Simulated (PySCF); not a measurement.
Molecule: `[NH3]->[Zn+2](<-[NH3])(<-[NH3])<-[NH3]`, [H₁₂N₄Zn]2+.

Atom-mapped SMILES (the numbers label the heavy atoms): `[NH3:1]->[Zn+2:2](<-[NH3:3])(<-[NH3:4])<-[NH3:5]`. Hydrogens are named by the atom that carries them.

Geometry PBE0-D3(BJ)/def2-SVP throughout; GIAO in PySCF 2.14, gas phase, one conformer, non-relativistic; equivalent atoms averaged; basis pcSseg-1.

(1) How do the absolute shieldings σ depend on the functional? (ppm; last column core-seconds on 1 thread of an x86-64 server CPU, shared host; the GGAs took longer than the global hybrids here, which isn't the general rule, and the cause wasn't traced)

(2) Which nucleus moves most, in ppm?

Answers

(1) 
| functional | kind | N1/N3/N4/N5 | Zn2 | H(N1)/H(N3)/H(N4)/H(N5) | core-s |
| --- | --- | --- | --- | --- | --- |
| HF | Hartree–Fock | 260.2 | 1744.3 | 28.89 | 7.4 |
| LDA | LDA | 250.5 | 1446.6 | 28.46 | 16 |
| PBE | GGA | 246.8 | 1500.9 | 28.84 | 20 |
| BLYP | GGA | 242.9 | 1499.7 | 28.96 | 20 |
| BP86 | GGA | 245.5 | 1494.3 | 28.87 | 20 |
| OPBE | GGA | 249.0 | 1569.6 | 28.87 | 21 |
| KT2 | GGA | 248.7 | 1541.7 | 28.76 | 20 |
| KT3 | GGA | 247.2 | 1593.4 | 28.89 | 20 |
| B97-D | GGA | 244.4 | 1548.7 | 28.97 | 21 |
| B3LYP | global hybrid | 247.9 | 1560.1 | 28.89 | 15 |
| PBE0 | global hybrid | 252.2 | 1577.0 | 28.79 | 15 |
| mPW1PW91 | global hybrid | 250.9 | 1577.4 | 28.82 | 15 |

(2) Zn2 (Zn bonded to 4 N): from 1446.6 ppm with LDA to 1744.3 ppm with HF. The smallest spread is 0.50 ppm, at H(N1)/H(N3)/H(N4)/H(N5).
